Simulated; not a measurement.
`FC(F)(F)C[O][Ge]([F])([O]CC(F)(F)F)[O]CC(F)(F)F`, charge 0, multiplicity 1.

**Question.** Give a relaxed structure at PBE0-D4/def2-TZVP. (Best estimate.)

**Answer.** The calculation gave: 
Z-matrix (Å, degrees):
```
C
F 1 1.336
F 1 1.342 2 107.0
F 1 1.334 2 108.1 3 -116.1
C 1 1.515 2 112.1 3 121.9
O 5 1.400 1 110.8 2 -60.1
H 5 1.092 1 107.9 2 58.3
H 5 1.094 1 107.4 2 175.8
Ge 6 1.752 5 122.9 1 -86.1
O 9 1.751 6 108.3 5 -14.6
O 9 1.743 6 111.4 5 108.8
F 9 1.712 6 108.1 5 -130.2
C 10 1.402 9 123.3 6 -140.2
C 11 1.402 9 123.1 6 16.6
C 13 1.515 10 111.3 9 -82.6
H 13 1.092 10 108.2 9 159.1
H 13 1.094 10 112.9 9 38.4
C 14 1.515 11 111.2 9 82.0
H 14 1.092 11 107.9 9 -159.6
H 14 1.094 11 113.1 9 -39.1
F 15 1.339 13 110.9 10 60.6
F 15 1.332 13 112.3 10 -59.8
F 15 1.336 13 109.8 10 179.9
F 18 1.341 14 110.8 11 -59.4
F 18 1.336 14 110.0 11 -178.6
F 18 1.332 14 112.4 11 60.9
```
This is one stationary point; other conformers may exist.

Wall-clock time of a run on this molecule (26 atoms): PBE0-D4/def2-TZVP relaxation, 93 s. It ran on one NVIDIA H100 GPU, with 11 threads of AMD EPYC 7R13. The host was shared with other jobs. The program was a development build.
